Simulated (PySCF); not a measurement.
C$_{2}$H$_{6}$Mg, triplet, geometry from GFN2-xTB (such geometries of metal compounds can be far from the true shape) (a higher spin typed on purpose: for a closed-shell molecule this is an excited state).

PySCF was given this input:
```python
from pyscf import gto, scf, dft, solvent

mol = gto.Mole()
mol.atom = '''
    Mg    0.00168005   -0.01720061   -0.00109111
    C     1.77239683    0.27532231   -1.45807619
    H     2.44664159   -0.56179505   -1.31161975
    H     2.23406619    1.22110216   -1.19439965
    H     1.35438962    0.29144693   -2.45907497
    C    -1.77426888   -0.25615597    1.45929199
    H    -2.27627074   -1.18248536    1.20097253
    H    -2.41275466    0.60833523    1.31044875
    H    -1.35500031   -0.28519463    2.45947159
'''
mol.basis = '6-31+g*'
mol.spin = 2
mol.verbose = 4
mol.build()

mf = dft.UKS(mol)
mf.xc = 'pbe'
mf = mf.PCM()
mf.with_solvent.method = 'IEF-PCM'
mf.with_solvent.eps = 35.688
mf.with_solvent.vdw_scale = 1.4
mf.kernel()
```

Problem. What is the computed total energy (PBE/6-31+G*, IEF-PCM(acetonitrile) (PySCF))?

Solution. -279.496893 Ha

Problem. Predict the HOMO energy from PBE/6-31+G*, IEF-PCM(acetonitrile).

Solution. -2.33 eV

Problem. Give the Mulliken (on the basis functions themselves) charges in atom order at the level PBE/6-31+G*, IEF-PCM(acetonitrile).

Solution. Mg1 0.05, C2 -0.75, H3 0.24, H4 0.24, H5 0.24, C6 -0.75, H7 0.24, H8 0.24, H9 0.24

Problem. Predict the <S^2> from PBE/6-31+G*, IEF-PCM(acetonitrile).

Solution. 2.004

Problem. Give the nuclear repulsion energy at the level PBE/6-31+G*, IEF-PCM(acetonitrile).

Solution. 74.5596 Eh

Problem. Give the dipole moment at the level PBE/6-31+G*, IEF-PCM(acetonitrile).

Solution. 1.17 D

These values belong to the state on which the SCF converged, which isn't shown to be the lowest.
